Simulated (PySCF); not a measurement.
In2(mu-NH2)2(F)4 (F4H4In2N2), SMILES [NH2][In]([F])[F].[NH2][In]([F])[F] (of the two monomers; the molecule is their bridged dimer), neutral, multiplicity 1.

Geometry: r2SCAN-D4/def2-SVP. The isomer is the one that the SMILES or the coordinates give; other isomers of the formula were not compared. The def2 effective core potentials stand for the cores of In; spin–orbit coupling is left out. Other conformers were not sampled.

The numbers are results of PySCF with CAM-B3LYP/def2-SVP, not measurements.

Symmetry labels are those of the subgroup D2h that the program uses (full group D2h).

Computed valence orbital energies around the gap with their symmetry:
```json
[
 {"orbital": "HOMO−7", "symmetry": "B3u", "energy (eV)": "-11.75"},
 {"orbital": "HOMO−6", "symmetry": "Ag", "energy (eV)": "-11.66"},
 {"orbital": "HOMO−5", "symmetry": "B1g", "energy (eV)": "-11.65"},
 {"orbital": "HOMO−4", "symmetry": "Au", "energy (eV)": "-11.65"},
 {"orbital": "HOMO−3", "symmetry": "B2u", "energy (eV)": "-11.58"},
 {"orbital": "HOMO−2", "symmetry": "B3g", "energy (eV)": "-11.57"},
 {"orbital": "HOMO−1", "symmetry": "B1u", "energy (eV)": "-10.99"},
 {"orbital": "HOMO", "symmetry": "B2g", "energy (eV)": "-10.84"},
 {"orbital": "LUMO", "symmetry": "Ag", "energy (eV)": "-1.26"},
 {"orbital": "LUMO+1", "symmetry": "B1u", "energy (eV)": "-0.11"},
 {"orbital": "LUMO+2", "symmetry": "B3u", "energy (eV)": "0.53"},
 {"orbital": "LUMO+3", "symmetry": "B2u", "energy (eV)": "1.50"}
]
```
